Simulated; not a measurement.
CH₆FInOSi, SMILES `[CH3][In]([F])[O][SiH3]`. The species carries charge 0 and has multiplicity 1. In: def2 effective core potential.

Cartesian coordinates in Å:
```
C -1.508 -1.721 0.079
In -0.574 -0.146 1.146
F -0.938 0.260 3.014
O 0.768 1.171 0.556
Si 1.611 1.514 -0.790
H -0.822 -2.105 -0.674
H -1.788 -2.507 0.777
H -2.401 -1.331 -0.409
H 1.281 2.879 -1.284
H 3.074 1.443 -0.526
H 1.298 0.545 -1.888
```

(1) What are the harmonic wavenumbers in cm⁻¹ at PBE0-D4/def2-TZVP (finite differences of forces, unscaled)? (Best estimate.)

Answers

(1) Computed: 13i, 42, 52, 54, 102, 130, 147, 445, 527, 593, 722, 736, 741, 763, 954, 958, 992, 1010, 1202, 1448, 1449, 2161, 2207, 2212, 3079, 3177, 3190.

Wall-clock time of a run on this molecule: PBE0-D4/def2-TZVP vibrational analysis, 3.1 min. It ran on one NVIDIA H100 GPU, with 2 threads (processor not recorded). Shared GPU; development build.
